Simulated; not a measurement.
Saddle point of C$_{2}$H$_{8}$BF, singlet (C₂H₇B ([BH2][CH2][CH3]) + HF → BH₂F ([BH2][F]) + C₂H₆ (CC); bonds formed: B1–F7, C2–H6; bonds broken: B1–C2, H6–F7), PBE0-D4/def2-TZVP structure:

B1  (-0.003, 0.513, 1.301)
C2  (0.166, -0.587, 0.009)
C3  (-0.466, -0.248, -1.336)
H4  (-1.027, 1.118, 1.208)
H5  (0.348, 0.054, 2.345)
H6  (1.004, 0.546, 0.261)
F7  (1.223, 1.511, 0.806)
H8  (1.106, -1.144, -0.110)
H9  (-0.458, -1.298, 0.566)
H10  (-1.434, 0.234, -1.192)
H11  (0.157, 0.441, -1.913)
H12  (-0.616, -1.141, -1.945)
(Å)

Energies are electronic, without zero-point energy. Barriers and step energies count from the start structure reached by relaxing down the imaginary mode; all methods use the PBE0-D4 structures, on which another method's saddle can fall below an end. Computed with an electronic-structure code (basis: def2-TZVPP, with def2-QZVPP for the basis limit); correlated methods freeze the cores. B3LYP uses VWN-RPA correlation. Extrapolation: Hartree–Fock as exp(−7.88 √X), correlation as X^−2.97.

```tsv
method	barrier (kcal/mol)	step energy (kcal/mol)
SPW92	2.92	-29.10
PBE-D4	10.92	-31.58
BLYP-D4	16.25	-34.45
r2SCAN-D4	13.85	-32.86
B97M-V	19.26	-33.48
PBE0-D4	14.66	-31.93
B3LYP-D4	18.56	-34.61
r2SCAN0-D4	?	-32.91
BHLYP-D4	23.22	-35.35
CAM-B3LYP-D4	?	-34.74
wB97X-V	17.68	-33.38
wB97M-V	17.59	-32.82
B2PLYP	?	-34.80
PBE-QIDH	17.16	-32.59
RPA on PBE	18.97	-34.29
HF	35.44	-38.90
MP2	17.62	-32.97
CCSD	22.23	-33.87
CCSD(T)	19.57	-33.35
```

Problem. Fill in the withheld barriers. (To be estimated.)

Solution. Computed: B2PLYP 19.04; r2SCAN0-D4 16.46; CAM-B3LYP-D4 17.98 kcal/mol. Each is the energy of the saddle less that of the start structure, by the same method.

For comparison, the barrier by CCSD(T) at an estimated basis limit (MP2 extrapolated from triple and quadruple zeta, plus CCSD(T) − MP2 in triple zeta) is 19.77 kcal/mol.

The T1 diagnostic stays at or below 0.011.

Labels in which every atom is bracketed show which atoms are joined, not bond orders.

For scale, one of the runs: CCSD(T)/def2-TZVPP, 236 basis functions (an equivalent command: `dft run in.yaml --threads 4`). The run took 110 s on 4 CPU threads (shared host), with 4.6 GiB of host memory at its peak.
